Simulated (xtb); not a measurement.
xtb input:

```bash
xtb mol.xyz --gfn 2 --sp --chrg -1 --uhf 0
```
mol.xyz:
```
3

Y      0.81365442    -0.01054035    -0.00182039
I     -0.27710271     2.00525149    -1.63780038
I     -0.32162412    -1.99749539     1.63913991
```

### Question
Predict the final energy.

### Answer
-9.17693 Eh (GFN2-xTB).

This state (charge -1, singlet) is run at the relaxed geometry of the species with charge 0 and multiplicity 2.
